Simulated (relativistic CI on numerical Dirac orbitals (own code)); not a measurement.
# Th3+: computed level list

Computed by Dirac-Coulomb-Breit CI, KLI orbitals optimised for each configuration, a model potential for QED, valence Slater integrals scaled by 0.85, P86 correlation estimate, and configurations built on the next ion tied to the tabulated ionisation energy (semi-empirical) (own radial code, finite nucleus).

CI space (outside the closed core [Xe] 4f14 5d10 6s2): 5f 6p6, 6p6 6d, 6p6 7s, 6p6 7p, 6p6 7d, 6p6 8s, 6p6 6f, 6p6 7f, 6p6 5g, 5f 6p5 6d, 6p6 8p, 6p6 8d, 6p5 6d2, 5f3 6p4, 5f 6p4 6d2, 6p6 8f, 5f 6p5 6f, 5f2 6p5, 5f 6p5 7s, 6p5 6d 7s, 6p5 7s2, 5f 6p5 7p, 6p5 6d 6f. Levels of other configurations are missing.

The lowest level is 5f 6p6 2F°_5/2, with 97 % of that term; Hund's rules for 5f 6p6 give 2F° with J = 5/2, in agreement.

| No. | Configuration | Term | J | E (cm⁻¹) | % | Next component (%) | Landé g |
| --- | --- | --- | --- | --- | --- | --- | --- |
| 1 | 5f 6p6 | 2F° | 5/2 | 0.0 | 97 | 1 5f 6p4 6d2 2F° | 0.856 |
| 2 | 5f 6p6 | 2F° | 7/2 | 3907.7 | 97 | 1 5f 6p4 6d2 2F° | 1.143 |
| 3 | 6p6 6d | 2D | 3/2 | 8268.4 | 99 | 1 5f 6p5 6d 2D | 0.799 |
| 4 | 6p6 6d | 2D | 5/2 | 12676.2 | 99 | 1 5f 6p5 6d 2D | 1.200 |
| 5 | 6p6 7s | 2S | 1/2 | 26265.0 | 100 |  | 2.002 |
| 6 | 6p6 7p | 2P° | 1/2 | 61229.7 | 99 | 1 6p5 6d 7s 2P° | 0.666 |
| 7 | 6p6 7p | 2P° | 3/2 | 73520.9 | 99 |  | 1.334 |
| 8 | 6p6 7d | 2D | 3/2 | 119613.1 | 99 | 1 5f 6p5 6d 2D | 0.800 |
| 9 | 6p6 8s | 2S | 1/2 | 120149.9 | 100 |  | 2.002 |
| 10 | 6p6 7d | 2D | 5/2 | 121277.6 | 99 | 1 5f 6p5 6d 2D | 1.200 |
| 11 | 6p6 6f | 2F° | 5/2 | 128355.0 | 99 | 1 6p5 6d2 2F° | 0.857 |
| 12 | 6p6 6f | 2F° | 7/2 | 128839.4 | 99 | 1 6p5 6d2 2F° | 1.143 |
| 13 | 6p6 8p | 2P° | 1/2 | 134918.2 | 99 |  | 0.666 |
| 14 | 6p6 8p | 2P° | 3/2 | 139913.3 | 99 |  | 1.334 |
| 15 | 5f 6p5 6d‡ | 4G | 5/2 | 150393.5 | 94 | 5 2F | 0.591 |
| 16 | 5f2 6p5‡ | 4G° | 5/2 | 152344.5 | 84 | 8 2F° | 0.624 |
| 17 | 5f2 6p5‡ | 4G° | 7/2 | 154787.4 | 74 | 9 4H° | 0.977 |
| 18 | 5f 6p5 6d‡ | 4G | 7/2 | 154870.7 | 84 | 8 4H | 0.969 |
| 19 | 5f2 6p5‡ | 4D° | 3/2 | 156547.1 | 41 | 15 4F° | 1.069 |
| 20 | 5f2 6p5‡ | 4G° | 9/2 | 157444.0 | 68 | 11 4H° | 1.156 |
| 21 | 5f2 6p5‡ | 4D° | 5/2 | 157668.4 | 44 | 22 4F° | 1.272 |
| 22 | 5f2 6p5‡ | 4D° | 1/2 | 157953.6 | 63 | 24 6p5 6d2 4D° | 0.111 |
| 23 | 5f2 6p5‡ | 4D° | 7/2 | 158807.0 | 39 | 19 4F° | 1.269 |
| 24 | 5f 6p5 6d‡ | 4D | 1/2 | 158888.9 | 88 | 10 2P | 0.125 |
| 25 | 5f 6p5 6d‡ | 4D | 3/2 | 159166.9 | 58 | 29 4F | 0.958 |
| 26 | 5f 6p5 6d‡ | 4G | 9/2 | 159471.8 | 72 | 10 4F | 1.159 |
| 27 | 5f2 6p5‡ | 2D° | 5/2 | 159568.4 | 23 | 22 2F° | 1.073 |
| 28 | 6p6 5g | 2G | 7/2 | 159877.1 | 99 | 1 5f 6p5 6d 2G | 0.889 |
| 29 | 5f 6p5 6d‡ | 4F | 5/2 | 159919.3 | 33 | 23 2F | 1.023 |
| 30 | 6p6 5g | 2G | 9/2 | 159921.4 | 98 | 1 5f 6p5 6d 4G | 1.112 |
| 31 | 5f2 6p5‡ | 2I° | 11/2 | 160032.8 | 31 | 31 4I° | 1.022 |
| 32 | 5f2 6p5‡ | 4G° | 11/2 | 160316.0 | 59 | 15 4H° | 1.186 |
| 33 | 5f 6p5 6d‡ | 4D | 5/2 | 160681.8 | 44 | 36 2F | 1.131 |
| 34 | 5f 6p5 6d‡ | 4F | 3/2 | 160734.2 | 75 | 13 4D | 0.554 |
| 35 | 5f2 6p5‡ | 4I° | 13/2 | 160929.7 | 74 | 18 2I° | 1.107 |
| 36 | 5f 6p5 6d‡ | 2F | 7/2 | 161208.9 | 35 | 34 4D | 1.193 |
| 37 | 5f 6p5 6d‡ | 2H | 11/2 | 161443.4 | 45 | 23 4I | 1.039 |
| 38 | 6p6 8d | 2D | 3/2 | 161615.2 | 94 | 5 5f 6p5 6d 4F | 0.782 |
| 39 | 5f2 6p5‡ | 4I° | 15/2 | 161805.9 | 96 | 2 2K° | 1.198 |
| 40 | 5f2 6p5‡ | 2H° | 9/2 | 162015.2 | 24 | 22 4H° | 0.989 |
| 41 | 5f2 6p5‡ | 2F° | 7/2 | 162222.3 | 25 | 22 4G° | 1.084 |
| 42 | 5f 6p5 6d‡ | 4F | 7/2 | 162260.9 | 42 | 21 4G | 1.160 |
| 43 | 6p6 8d | 2D | 5/2 | 162312.1 | 80 | 12 5f 6p5 6d 4F | 1.158 |
| 44 | 5f 6p5 6d‡ | 4I | 13/2 | 162488.4 | 78 | 19 2I | 1.106 |
| 45 | 5f 6p5 6d‡ | 4F | 5/2 | 162744.0 | 57 | 19 6p6 8d 2D | 1.028 |

Energies count from the lowest computed level; ° marks odd parity. ‡ marks configurations that were not tied to measured data.

The mean weight of the leading LS term, summed over parents, in these 45 levels is 73 %, and that of the leading jj configuration (from the same eigenvectors) 78 %.

Configurations that consist of the next ion and one excited electron were tied to the tabulated ionisation energy; Rydberg ones are usually within 1,000 to 3,000 cm⁻¹ and the lowest ones within about 6,000 (9,000 in d shells), while levels on excited terms of the next ion carry the error of that term, and the other configurations can be misplaced by 10,000 cm⁻¹ or more. Rates follow the energies as ν³ (E1, M1) or ν⁵ (E2), so rates, branching and lifetimes can be off by large factors. The fine structure of a lone outer electron comes out too small, for d and f at times inverted, and misplaced configurations move strength between like terms. 19 of the 22 excited levels that our extract of the measured tables holds in this range could be paired (the sources list more); they are missed by 718 cm⁻¹ on average and 3134 at most, and levels without a partner can miss by more.

LS names give the leading component of a level, which can be under half, so a name can repeat, a term be missing and a line seem to break the LS rules.

The calculation behind this took 9.6 s (wall time) on one thread (processor not recorded).
